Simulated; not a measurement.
Relaxation of Ga(Me)2 (intended: SMILES [CH3][Ga][CH3]; all coordinates scaled by 0.88). Method: B3LYP (VWN5)/def2-TZVP, unrestricted.

Input:
```yaml
crystal:
  periodic: [false, false, false]
  atoms:
    - { symbol: Ga, position_ang: [0.6372, -0.0962, 0.7579] }
    - { symbol: C, position_ang: [1.261, 0.1771, -1.019] }
    - { symbol: H, position_ang: [1.8897, -0.5004, -1.2824] }
    - { symbol: H, position_ang: [1.6797, 1.0346, -1.1199] }
    - { symbol: H, position_ang: [0.5004, 0.1358, -1.6059] }
    - { symbol: C, position_ang: [-1.2417, -0.175, 1.04] }
    - { symbol: H, position_ang: [-1.5957, -0.94, 0.5752] }
    - { symbol: H, position_ang: [-1.6587, 0.6156, 0.6837] }
    - { symbol: H, position_ang: [-1.472, -0.2514, 1.9705] }
basis:
  gaussian: { orbitals: def2-TZVP }
hamiltonian:
  xc: b3lyp5
magnetization:
  spin_polarized: true
  initial_magnetization: 1
relax:
  f_tol: 0.004
  max_steps: 150
  escape_saddle: false
```

Output:

```
[...]
integrals: 0.06 GiB planned
1027 factors; their error is unknown
mean field: 0.79 GiB planned
mean field -54546.28437337 eV, -2004.5389779218 hartree, gradient 1.3e-5 eV, S^2 0.752042; 0 other end points of the search recorded, 0 dependent functions left out
the calculation of the forces begins
reference -54546.28463180 eV, -2004.5389874191 hartree; 25, 24 occupied and 121, 122 virtual orbitals, 1027 factors
relax step  19: F+E_penalty+E_count = -54546.28437337 eV  Δ(F+E_penalty+E_count) = -7.178e-5 eV  max|allowed force component| = 6.186e-3 eV/Å  Δτ_max = 0.0228 Å  (33 SCF iters, accepted)
these checks for a lower state are left out or cut short: starts, cluster_reference, orbital_swaps, neighbouring_geometries, increment
integrals: 0.06 GiB planned
1027 factors; their error is unknown
mean field: 0.79 GiB planned
mean field -54546.28434078 eV, -2004.5389767241 hartree, gradient 2.4e-5 eV, S^2 0.752046; 0 other end points of the search recorded, 0 dependent functions left out
the calculation of the forces begins
reference -54546.28459916 eV, -2004.5389862194 hartree; 25, 24 occupied and 121, 122 virtual orbitals, 1027 factors
relax step  20: F+E_penalty+E_count = -54546.28434078 eV  Δ(F+E_penalty+E_count) = +3.259e-5 eV  max|allowed force component| = 4.266e-2 eV/Å  Δτ_max = 0.0487 Å  (31 SCF iters, rejected (line search))
these checks for a lower state are left out or cut short: starts, cluster_reference, orbital_swaps, neighbouring_geometries, increment
integrals: 0.06 GiB planned
1027 factors; their error is unknown
mean field: 0.79 GiB planned
mean field -54546.28442703 eV, -2004.5389798939 hartree, gradient 1.3e-5 eV, S^2 0.752043; 0 other end points of the search recorded, 0 dependent functions left out
the calculation of the forces begins
reference -54546.28468536 eV, -2004.5389893872 hartree; 25, 24 occupied and 121, 122 virtual orbitals, 1027 factors
relax step  21: F+E_penalty+E_count = -54546.28442703 eV  Δ(F+E_penalty+E_count) = -5.366e-5 eV  max|allowed force component| = 1.228e-2 eV/Å  Δτ_max = 0.0237 Å  (31 SCF iters, accepted)
these checks for a lower state are left out or cut short: starts, cluster_reference, orbital_swaps, neighbouring_geometries, increment
integrals: 0.06 GiB planned
1027 factors; their error is unknown
mean field: 0.79 GiB planned
mean field evaluation 160: about -54546.1507 eV, gradient 3.7e-3 eV
mean field -54546.28447060 eV, -2004.5389814951 hartree, gradient 1.4e-5 eV, S^2 0.752044; 0 other end points of the search recorded, 0 dependent functions left out
the calculation of the forces begins
reference -54546.28472891 eV, -2004.5389909876 hartree; 25, 24 occupied and 121, 122 virtual orbitals, 1027 factors
relax step  22: F+E_penalty+E_count = -54546.28447060 eV  Δ(F+E_penalty+E_count) = -4.357e-5 eV  max|allowed force component| = 1.133e-2 eV/Å  Δτ_max = 0.0241 Å  (32 SCF iters, accepted)
these checks for a lower state are left out or cut short: starts, cluster_reference, orbital_swaps, neighbouring_geometries, increment
integrals: 0.06 GiB planned
1027 factors; their error is unknown
mean field: 0.79 GiB planned
mean field -54546.28446263 eV, -2004.5389812020 hartree, gradient 1.4e-5 eV, S^2 0.752046; 0 other end points of the search recorded, 0 dependent functions left out
the calculation of the forces begins
reference -54546.28472085 eV, -2004.5389906915 hartree; 25, 24 occupied and 121, 122 virtual orbitals, 1027 factors
relax step  23: F+E_penalty+E_count = -54546.28446263 eV  Δ(F+E_penalty+E_count) = +7.975e-6 eV  max|allowed force component| = 2.419e-2 eV/Å  Δτ_max = 0.0356 Å  (31 SCF iters, rejected (line search))
these checks for a lower state are left out or cut short: starts, cluster_reference, orbital_swaps, neighbouring_geometries, increment
integrals: 0.06 GiB planned
1027 factors; their error is unknown
mean field: 0.79 GiB planned
mean field -54546.28450029 eV, -2004.5389825861 hartree, gradient 1.2e-5 eV, S^2 0.752044; 0 other end points of the search recorded, 0 dependent functions left out
the calculation of the forces begins
reference -54546.28475850 eV, -2004.5389920753 hartree; 25, 24 occupied and 121, 122 virtual orbitals, 1027 factors
relax step  24: F+E_penalty+E_count = -54546.28450029 eV  Δ(F+E_penalty+E_count) = -2.969e-5 eV  max|allowed force component| = 3.068e-3 eV/Å  Δτ_max = 0.0175 Å  (32 SCF iters, accepted)
these checks for a lower state are left out or cut short: starts, cluster_reference, orbital_swaps, neighbouring_geometries, increment
integrals: 0.06 GiB planned
1027 factors; their error is unknown
mean field: 0.79 GiB planned
mean field -54546.28451198 eV, -2004.5389830157 hartree, gradient 1.2e-5 eV, S^2 0.752044; 0 other end points of the search recorded, 0 dependent functions left out
the calculation of the forces begins
reference -54546.28477016 eV, -2004.5389925038 hartree; 25, 24 occupied and 121, 122 virtual orbitals, 1027 factors
relax step  25: F+E_penalty+E_count = -54546.28451198 eV  Δ(F+E_penalty+E_count) = -1.169e-5 eV  max|allowed force component| = 4.918e-3 eV/Å  Δτ_max = 0.0183 Å  (32 SCF iters, accepted)
these checks for a lower state are left out or cut short: starts, cluster_reference, orbital_swaps, neighbouring_geometries, increment
integrals: 0.06 GiB planned
1027 factors; their error is unknown
mean field: 0.79 GiB planned
mean field evaluation 192: about -54546.2845 eV, gradient 1.2e-5 eV
mean field -54546.28451581 eV, -2004.5389831565 hartree, gradient 1.2e-5 eV, S^2 0.752044; 0 other end points of the search recorded, 0 dependent functions left out
the calculation of the forces begins
reference -54546.28477397 eV, -2004.5389926438 hartree; 25, 24 occupied and 121, 122 virtual orbitals, 1027 factors
relax step  26: F+E_penalty+E_count = -54546.28451581 eV  Δ(F+E_penalty+E_count) = -3.831e-6 eV  max|allowed force component| = 7.132e-3 eV/Å  Δτ_max = 0.0108 Å  (33 SCF iters, accepted)
these checks for a lower state are left out or cut short: starts, cluster_reference, orbital_swaps, neighbouring_geometries, increment
integrals: 0.06 GiB planned
1027 factors; their error is unknown
mean field: 0.79 GiB planned
mean field -54546.28451911 eV, -2004.5389832779 hartree, gradient 2.7e-5 eV, S^2 0.752044; 0 other end points of the search recorded, 0 dependent functions left out
the calculation of the forces begins
reference -54546.28477727 eV, -2004.5389927649 hartree; 25, 24 occupied and 121, 122 virtual orbitals, 1027 factors
relax step  27: F+E_penalty+E_count = -54546.28451911 eV  Δ(F+E_penalty+E_count) = -3.304e-6 eV  max|allowed force component| = 4.488e-3 eV/Å  Δτ_max = 0.0030 Å  (25 SCF iters, accepted)
these checks for a lower state are left out or cut short: starts, cluster_reference, orbital_swaps, neighbouring_geometries, increment
integrals: 0.06 GiB planned
1027 factors; their error is unknown
mean field: 0.79 GiB planned
mean field -54546.28452044 eV, -2004.5389833266 hartree, gradient 9.2e-6 eV, S^2 0.752044; 0 other end points of the search recorded, 0 dependent functions left out
the calculation of the forces begins
reference -54546.28477858 eV, -2004.5389928132 hartree; 25, 24 occupied and 121, 122 virtual orbitals, 1027 factors
relax step  28: F+E_penalty+E_count = -54546.28452044 eV  Δ(F+E_penalty+E_count) = -1.326e-6 eV  max|allowed force component| = 1.345e-3 eV/Å  Δτ_max = 0.0025 Å  (26 SCF iters, accepted)
integrals: 0.06 GiB planned
1027 factors; their error is unknown
mean field: 0.79 GiB planned
mean field evaluation 224: about -54546.2845 eV, gradient 1.3e-5 eV
mean field -54546.28452044 eV, -2004.5389833266 hartree, gradient 1.4e-5 eV, S^2 0.752044; 1 other end points of the search recorded, 0 dependent functions left out
the calculation of the forces begins
reference -54546.28477858 eV, -2004.5389928132 hartree; 25, 24 occupied and 121, 122 virtual orbitals, 1027 factors
Total energy: -54546.28477858 eV, -2004.5389928132 hartree
Atom 0 at     0.650054    -0.441901     0.724369 Å, force    -0.000058     0.000101    -0.000108 eV/Å
Atom 1 at     1.335724     0.096147    -1.101024 Å, force     0.000405     0.000809    -0.000649 eV/Å
Atom 2 at     2.394249    -0.118501    -1.235670 Å, force    -0.001124     0.000200    -0.000008 eV/Å
Atom 3 at     1.166289     1.168636    -1.234998 Å, force     0.000217    -0.001345     0.000163 eV/Å
Atom 4 at     0.760198    -0.439156    -1.861968 Å, force     0.000521     0.000310     0.000621 eV/Å
Atom 5 at    -1.303570    -0.118080     1.136912 Å, force    -0.000095    -0.000279    -0.000773 eV/Å
Atom 6 at    -1.909186    -0.661796     0.405884 Å, force     0.000112     0.000118     0.000023 eV/Å
Atom 7 at    -1.511224     0.950333     1.026744 Å, force     0.000107     0.000046     0.000160 eV/Å
Atom 8 at    -1.582635    -0.435582     2.139850 Å, force    -0.000085     0.000040     0.000570 eV/Å
Dipole moment:    -0.048477     0.032949    -0.054005 e Å
```

Vibrations at the relaxed geometry, end of the output:

```
Atom 0 at     0.650054    -0.441901     0.724368 Å, force    -0.000105     0.000018    -0.000087 eV/Å
Atom 1 at     1.335724     0.096147    -1.101024 Å, force     0.000344     0.000864    -0.000583 eV/Å
Atom 2 at     2.394249    -0.118501    -1.235670 Å, force    -0.001124     0.000195    -0.000011 eV/Å
Atom 3 at     1.166289     1.168636    -1.234998 Å, force     0.000222    -0.001340     0.000129 eV/Å
Atom 4 at     0.760198    -0.439156    -1.861968 Å, force     0.000550     0.000308     0.000617 eV/Å
Atom 5 at    -1.303570    -0.118080     1.136912 Å, force     0.000044    -0.000237    -0.000843 eV/Å
Atom 6 at    -1.909186    -0.661797     0.405884 Å, force     0.000079     0.000104     0.000063 eV/Å
Atom 7 at    -1.511224     0.950333     1.026744 Å, force     0.000076     0.000050     0.000141 eV/Å
Atom 8 at    -1.582634    -0.435582     2.139850 Å, force    -0.000084     0.000038     0.000573 eV/Å
Dipole moment:    -0.048478     0.032952    -0.054005 e Å
Vibrations: 37.25 59.60 146.09 473.74 515.65 573.09 591.98 646.02 768.07 1171.67 1191.37 1434.29 1440.98 1449.16 1459.89 3011.19 3013.64 3082.06 3084.18 3128.30 3128.79 cm⁻¹, zero-point energy 1.884995 eV
```

Outcome: the intended bonds are there; minimum. <S²> = 0.75. Bonds are judged by distance (1.2 times the sum of covalent radii, 1.32 for bridging hydrogen, 1.5 where pieces are held stiffly; atoms across a flat four-ring of two O, N, S or halogen bridges, and doubly bridged s-block atoms, are not joined).
